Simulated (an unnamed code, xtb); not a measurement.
GFN2-xTB against PBE0-D3(BJ) for C6H6O (SMILES O1C=CC=CC=C1), multiplicity 1. Each level is taken at its own relaxed geometries (xtb for GFN2-xTB; the unnamed code for the rest; where no basis is named, def2-TZVP; DFT functionals carry a dispersion term only where D3 is named).

The structure compared is the lowest at PBE0-D3(BJ) among those that both levels reach and that pass the checks made (modes over 15 cm⁻¹, clear bonding, no singlet with degenerate open orbitals and, where defined, T1 under 0.022 for singlets or 0.03 for open shells and <S²> within 0.1 of the pure value). Its geometry at PBE0-D3(BJ):

```xyz
13

O      0.0000    -1.5030    -0.7380
C      1.1317    -1.1479    -0.0346
C      1.4860     0.1216     0.1703
C      0.6737     1.2678    -0.1608
C     -0.6737     1.2678    -0.1608
C     -1.4860     0.1216     0.1703
C     -1.1317    -1.1479    -0.0346
H      1.7364    -1.9911     0.2857
H      2.4479     0.2925     0.6431
H      1.1898     2.2085    -0.3244
H     -1.1898     2.2085    -0.3244
H     -2.4479     0.2925     0.6431
H     -1.7364    -1.9911     0.2857
```
Charge 0, spin multiplicity 1.

| quantity | GFN2-xTB | PBE0-D3(BJ) | GFN2-xTB − PBE0-D3(BJ) |
|---|---|---|---|
| planar C2v saddle (ring inversion) above the Cs minimum (kcal/mol) | 0.8 | 3.9 | -3.1 |
| shortest C–C bond (Å) | 1.332 | 1.334 | -0.002 |
| longest C–C bond (Å) | 1.449 | 1.443 | +0.006 |
| mean C–H bond (Å) | 1.082 | 1.086 | -0.003 |
| mean O–C bond (Å) | 1.383 | 1.379 | +0.004 |
| highest mode (cm⁻¹) | 3079 | 3202 | -124 |
| harmonic zero-point energy (kcal/mol) | 62.30 | 65.03 | -2.73 |

Energy differences are electronic, without zero-point terms. The ab initio and DFT runs are restricted. Only some starts were tried; other isomers or loose complexes may lie lower. Modes are matched by rank, not by symmetry. 

PBE0-D3(BJ) is itself an approximate functional, so these are differences between two approximations. Differences are taken before rounding.
Bonds are judged by distance (1.2 times the sum of covalent radii, 1.32 for bridging hydrogen, 1.5 where pieces are held stiffly; atoms across a flat four-ring of two O, N, S or halogen bridges, and doubly bridged s-block atoms, are not joined).
